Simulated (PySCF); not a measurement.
## Fm⁵⁵⁺: fine-structure interval

Fm⁵⁵⁺ [Kr] 4d9 [4d3/2^4 4d5/2^5, M_J = 5/2] → Fm⁵⁵⁺ [Kr] 4d9 [4d3/2^3 4d5/2^6, M_J = 3/2], as a difference of total energies. All numbers are calculated (PySCF 2.14, the two-component X2C-1e Hamiltonian, in an uncontracted even-tempered set (16 s from 8.9 bohr⁻², ratio 2.8; 14 p from 12 bohr⁻², ratio 2.8; 9 d from 12 bohr⁻², ratio 2.8; 3 f from 49 bohr⁻², ratio 3)). Correlated levels: [Ar] 3d10 frozen; the 88 highest virtual spinors dropped. "Screened" scales the spin-orbit matrix elements by Boettger's factors to mimic the two-electron term; Breit and QED terms are absent.

| method | fine-structure interval (cm⁻¹) |
| --- | --- |
| GHF (screened spin-orbit) | 709710 |
| GMP2 (screened spin-orbit) | 710400 |
| GHF (bare spin-orbit) | 790070 |
